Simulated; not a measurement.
All-electron atom: U51+ in [Kr] 4d5.

All-electron calculation, scalar-relativistic Kohn-Sham, LDA (Slater exchange, VWN5 correlation), spin-polarised, spherical densities, finite nucleus; open shells are filled with parallel spins first (spin-orbit coupling, left out, can overturn this in heavy ions); Fermi nuclear charge, rms radius 5.8571 fm. Program: a radial shooting solver on a logarithmic mesh with Libxc functionals.

Energy parts (hartree):
part                       energy
total                 -26070.0480
kinetic                30922.1522
electron-nucleus      -61879.0703
Hartree                 5237.3975
exchange-correlation    -350.5274

Orbitals (lengths in bohr, moments of r in powers of bohr):
orbital,occ.,eigenvalue (hartree),<1/r>
1s up,1,-4352.856,122.4
1s down,1,-4352.843,122.4
2s up,1,-892.1208,28.88
2s down,1,-891.8518,28.89
2p up,3,-758.2525,24.15
2p down,3,-758.0155,24.16
3s up,1,-294.3188,10.76
3s down,1,-294.1337,10.77
3p up,3,-256.8976,9.439
3p down,3,-256.6984,9.443
3d up,5,-225.1037,8.756
3d down,5,-224.8526,8.757
4s up,1,-134.2902,5.127
4s down,1,-133.6725,5.125
4p up,3,-120.6723,4.619
4p down,3,-120.0662,4.615
4d up,5,-108.0917,4.297
4d down,0,-107.4818,4.294

The highest occupied level is 4d up at -2941.3 eV. The spin density at the nucleus is -167.6 e/bohr^3 (1s -28.1, 2s -121.8, 3s -37.9, 4s 20.2). The density falls to 0.001 e/bohr^3 at r = 0.86 bohr.

The run behind this took 0.18 s of wall time on one thread (processor not recorded).
